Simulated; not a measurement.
All-electron atom: Bk3+ in [Rn] 5f7 6d1 (not the ground configuration).

All-electron calculation, scalar-relativistic Kohn-Sham, PBE, spin-polarised, spherical densities, point nucleus; open shells are filled with parallel spins first (spin-orbit coupling, left out, can overturn this in heavy ions). Program: a radial shooting solver on a logarithmic mesh with Libxc functionals.

Energy parts (eV):
| part | energy |
|---|---|
| total | -872827.05 |
| kinetic | 1054342.07 |
| electron-nucleus | -2232070.92 |
| Hartree | 319032.12 |
| exchange-correlation | -14130.31 |

Orbitals (lengths in bohr, moments of r in powers of bohr; <r^-3> diverges for s and p1/2; r(90%) holds 90 % of the orbital's charge):
orbital	occ.	eigenvalue (eV)	<r^-3>	<r>	<r^4>	r(90%)
1s down	1	-132406.4	-	0.01257	1.460e-07	0.0234
1s up	1	-132406.4	-	0.01257	1.460e-07	0.0234
2s up	1	-25298.04	-	0.05275	0.00001947	0.0827
2s down	1	-25297.99	-	0.05275	0.00001947	0.0827
2p up	3	-20573.60	59770	0.05000	0.00001887	0.0819
2p down	3	-20573.55	59770	0.05000	0.00001887	0.0819
3s up	1	-6520.616	-	0.1363	0.0006857	0.200
3s down	1	-6519.675	-	0.1363	0.0006855	0.200
3p up	3	-5226.914	14810	0.1420	0.0008571	0.212
3p down	3	-5225.916	14810	0.1419	0.0008569	0.212
3d up	5	-4203.181	1561	0.1295	0.0006668	0.200
3d down	5	-4202.389	1561	0.1295	0.0006666	0.200
4s up	1	-1737.593	-	0.2935	0.01348	0.419
4s down	1	-1736.981	-	0.2935	0.01348	0.419
4p up	3	-1316.345	4006	0.3188	0.01932	0.460
4p down	3	-1315.842	4004	0.3188	0.01931	0.460
4d up	5	-926.8249	389.0	0.3298	0.02390	0.487
4d down	5	-926.2598	388.9	0.3298	0.02386	0.487
4f up	7	-525.6552	88.90	0.3215	0.02530	0.495
4f down	7	-524.7481	88.88	0.3213	0.02519	0.494
5s up	1	-422.1252	-	0.6010	0.2272	0.847
5s down	1	-419.1621	-	0.5993	0.2247	0.844
5p up	3	-288.9418	1003	0.6796	0.3809	0.965
5p down	3	-285.1181	1014	0.6773	0.3764	0.961
5d up	5	-157.8320	81.52	0.7864	0.7351	1.14
5d down	5	-153.3121	82.53	0.7839	0.7299	1.14
6s up	1	-87.7607	-	1.295	4.960	1.83
6s down	1	-83.4951	-	1.306	5.167	1.85
6p up	3	-54.6572	173.6	1.587	11.59	2.27
6p down	3	-51.3076	164.8	1.612	12.45	2.31
5f up	7	-37.9096	10.06	1.116	4.209	1.75
5f down	0	-33.3118	9.891	1.138	4.832	1.80
6d up	1	-25.6114	8.309	2.270	53.16	3.35
6d down	0	-23.5513	7.476	2.342	60.28	3.46

The highest occupied level is 6d up at -25.611 eV. The configuration is held as typed, so some empty levels lie below it. The density falls to 0.001 e/bohr^3 at r = 3.62 bohr. Summed over all electrons, <r^2> = 52.35 bohr^2, which gives a Langevin (diamagnetic) susceptibility term of -41.5 x 10^-6 cm^3/mol.

Timing: the calculation behind this took 0.57 s (wall time) on one thread (processor not recorded).
